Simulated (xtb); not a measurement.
xtb input:

```bash
xtb mol.xyz --gfnff --opt tight --chrg 0 --uhf 1
```
mol.xyz:
```
5

Mg    -0.68723302    -0.39657879    -0.55185533
C      0.82702117     0.47724577     0.66410668
H      1.35091169    -0.29807269     1.22862997
H      0.38288599     1.18534381     1.36810077
H      1.55087151     1.00819971     0.04089311
```

Task: What final total energy does it print?

Result: -0.54874 Eh (GFN-FF).
